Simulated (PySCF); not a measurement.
Geometry:
```tsv
atom	x (Å)	y (Å)	z (Å)
Zn1	0.479	-0.086	0.408
Cl2	0.187	0.102	2.584
Cl3	2.334	-0.442	-0.737
S4	-0.306	2.072	-0.471
C5	1.142	2.892	0.242
C6	-1.577	2.493	0.740
H7	1.237	2.610	1.301
H8	1.059	3.981	0.124
H9	2.010	2.509	-0.313
H10	-1.311	2.061	1.717
H11	-1.692	3.585	0.795
H12	-2.516	2.049	0.382
S13	-0.958	-1.947	-0.313
C14	0.117	-3.126	0.541
C15	-0.410	-2.157	-2.022
H16	1.162	-2.946	0.248
H17	-0.190	-4.156	0.311
H18	0.000	-2.925	1.615
H19	0.656	-1.894	-2.099
H20	-0.600	-3.189	-2.348
H21	-1.007	-1.468	-2.635
```

Theoretical values (PySCF): structure optimised with PBE0-D3(BJ)/def2-SVP, B3LYP/pcSseg-1 (pcSseg-2 on Zn) with gauge-including orbitals. In vacuum, no relativistic terms, one conformer, rapidly exchanging positions averaged.

References, each an isolated molecule treated in the same way: 13C (179.24 ppm), 1H (31.38 ppm) against TMS; 35Cl (930.46 ppm) against HCl; CS2 for 33S (485.41 ppm).

```
                                       atoms  nucleus  count  δ (ppm)
H7/H8/H9/H10/H11/H12/H16/H17/H18/H19/H20/H21       1H     12        ?
                                     Cl2/Cl3     35Cl      2        ?
                                      S4/S13      33S      2      -92
                               C5/C6/C14/C15      13C      4     23.0
```

Problem. Complete the table.

Solution. 
- H7/H8/H9/H10/H11/H12/H16/H17/H18/H19/H20/H21: 2.39 ppm, hydrogen on a carbon bonded to S
- Cl2/Cl3: -138 ppm, chlorine bonded to Zn

Shifts are as computed, not scaled to solution data. Of 1313 compounds with measured shifts, 239 miss one by over three times the rms of a fit or turn the order of signals round; such compounds aren't used in these exercises. The averaged H atoms aren't alike in the static structure (σ from 28 to 30 ppm); the average presumes fast exchange among these sites.

The B3LYP/pcSseg-1 Zn:pcSseg-2 NMR shielding run behind this (21 atoms in its input) took 36 s of wall time on 2 threads of Intel Xeon 6975P-C, with a peak memory of 2.6 GiB. The host was shared, so the time is rough.
